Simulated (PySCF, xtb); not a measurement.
C₄H₃N₂, SMILES [c]1cncnc1, multiplicity 2.

Harmonic wavenumbers (cm⁻¹) from GFN2-xTB run with xtb 6.7.1 at its own minimum, in rising order: 304, 337, 503, 644, 667, 795, 901, 910, 980, 1109, 1113, 1140, 1208, 1231, 1356, 1395, 1455, 1568, 3049, 3063, 3065.

What does PySCF with PBE-D3(BJ)/def2-SVP give at its own minimum? (An estimate is asked for; the answer gives what the named calculation found.)

355, 376, 520, 672, 688, 859, 933, 953, 962, 1058, 1104, 1150, 1268, 1292, 1376, 1396, 1481, 1568, 3083, 3091, 3094. Paired by order, the mean absolute difference is 31 cm⁻¹ and the zero-point energies are 38.3 and 39.0 kcal/mol.
